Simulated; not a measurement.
Reactions of B3F2H3 (`BB(F)BF`).

Gas-phase electronic energies from the program, PBE0-D4/def2-TZVP geometries. CCSD(T)/CBS adds triple-zeta CCSD(T) − MP2 to the extrapolated MP2 energy (def2 sets, frozen cores). Functionals use def2-TZVPP. B3LYP here is the variant with VWN-RPA as its local correlation; programs differ in this. Each species was taken in one conformer, which may not be the lowest.

```json
{"reaction": "`BB(F)BF` + `BCCN` → `BCB(B)F` + `NCBF`", "B3LYP-D4 (kcal/mol)": "-25.8"}
{"reaction": "`BB(F)BF` + `CBCC` → `BB(C)CC` + `FBBF`", "B3LYP-D4 (kcal/mol)": "-2.2"}
{"reaction": "`BB(F)BF` + `CN[SiH2][SiH3]` → `BN(C)[SiH2][SiH3]` + `FBBF`", "B3LYP-D4 (kcal/mol)": "-41.2"}
{"reaction": "`BB(F)BF` + `CO[SiH2][SiH3]` → `FB[SiH2][SiH3]` + `BB(F)OC`", "B3LYP-D4 (kcal/mol)": "-19.5"}
{"reaction": "`BB(F)BF` + `CB(N)[SiH3]` → `BCB(N)[SiH3]` + `FBBF`", "B3LYP-D4 (kcal/mol)": "-8.3"}
{"reaction": "`BB(F)BF` + `C=C([SiH3])S` → `BSC(=C)[SiH3]` + `FBBF`", "B3LYP-D4 (kcal/mol)": "-30.5"}
{"reaction": "`BB(F)BF` + `N=C(O)[SiH3]` → `B/N=C(/O)[SiH3]` + `FBBF`", "B3LYP-D4 (kcal/mol)": "-33.8"}
{"reaction": "`BB(F)BF` + `C=C(O)[SiH3]` → `BOC(=C)[SiH3]` + `FBBF`", "B3LYP-D4 (kcal/mol)": "-39.5"}
```

Give the CCSD(T)/CBS values in the same order. (Best estimate.)

The calculation gave: -26.1, -2.6, -42.5, -20.3, -9.7, -31.7, -31.5, -39.9 kcal/mol.

Largest T1 diagnostic: 0.015, for `B/N=C(/O)[SiH3]`.

Wall times of runs on species here (6 to 15 atoms): PBE0-D4/def2-TZVPP single point (20 runs), 1.3 to 5.5 s each; PBE0-D4/def2-TZVP vibrational analysis (17 runs), 20 s to 4.5 min each. They ran on 2 to 4 threads of various AMD EPYC, Arm Neoverse and Intel Xeon processors (where recorded). Some hosts were shared with other jobs. The program was a development build.
